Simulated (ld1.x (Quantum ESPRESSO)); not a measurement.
**Pseudopotential generation for Pb (Z = 82): ultrasoft, LDA (PZ), scalar-relativistic.**

```json
{
  "Element": "Pb",
  "Generator": "ld1.x (Quantum ESPRESSO) 7.5",
  "Type": "ultrasoft",
  "Functional": "LDA (PZ)",
  "Relativity": "scalar-relativistic",
  "Frozen core": "[Xe] 4f14 5d10",
  "Valence charge": "4",
  "Reference configuration": "6s2 6p1.75 (charge +0.25)",
  "Partial waves": "6s (bound): rcut 1.75, rcutus 2.00 bohr; 6s channel at 2.05 Ry: rcut 1.75, rcutus 2.00 bohr; 6p (bound): rcut 1.80, rcutus 2.45 bohr; 6p channel at 0.25 Ry: rcut 1.80, rcutus 2.45 bohr; 6d channel at -0.05 Ry: rcut 1.75, rcutus 1.90 bohr; 6d channel at 2.15 Ry: rcut 1.75, rcutus 1.90 bohr",
  "Local potential": "all-electron potential smoothed inside 2.10 bohr (lloc = -1)",
  "Core correction": "Bessel-smoothed model core inside 1.60 bohr",
  "Augmentation charge": "PSQ, inside the norm-conserving radii"
}
```

All-electron outer shells of the reference configuration (LDA (PZ), scalar-relativistic, ld1.x):

```json
{"shell": "5d", "level (eV)": "-23.07", "outermost node (bohr)": "0.52", "outermost maximum (bohr)": "1.07"}
{"shell": "6s", "level (eV)": "-14.02", "outermost node (bohr)": "1.01", "outermost maximum (bohr)": "1.95"}
{"shell": "6p", "level (eV)": "-5.21", "outermost node (bohr)": "1.18", "outermost maximum (bohr)": "2.60"}
```

Question: Does this generation succeed?

Answer: No. ld1.x (Quantum ESPRESSO) 7.5 stopped with "find_q: problem finding q": no Bessel wave vectors were found that match the logarithmic derivative at the chosen radius.

The calculation behind this lasted 0.12 s of wall time on one thread (processor not recorded).
